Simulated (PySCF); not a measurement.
Al(H)3(NH3) (AlH₆N), SMILES N.[AlH3] (of its parts, which are bonded in the computed structure), neutral, multiplicity 1. Geometry: PBE0-D3(BJ)/def2-TZVP.

The numbers are results of PySCF with PBE0-D3(BJ)/def2-TZVP, not measurements.

Harmonic wavenumbers (cm⁻¹): 131, 375, 375, 423, 704, 704, 762, 780, 780, 1245, 1653, 1653, 1847, 1847, 1864, 3490, 3607, 3607. Rotational constants (GHz): 49.14, 9.035, 9.035; symmetry number 3.

Task: Work out the zero-point energy and the ideal-gas rigid-rotor harmonic-oscillator thermochemistry at 298.15 K and 1 atm.

Result: ZPE = ½ Σ hcν = ½ × 25845 cm⁻¹ = 36.95 kcal/mol. H − E(el) = 40.66 kcal/mol. Entropy in cal/(mol K): translation 37.47, rotation 19.73, vibration 7.28, total 64.48. G − E(el) = 21.43 kcal/mol. Cp = 18.39 cal/(mol K). Modes under 150 cm⁻¹ make the vibrational entropy uncertain.
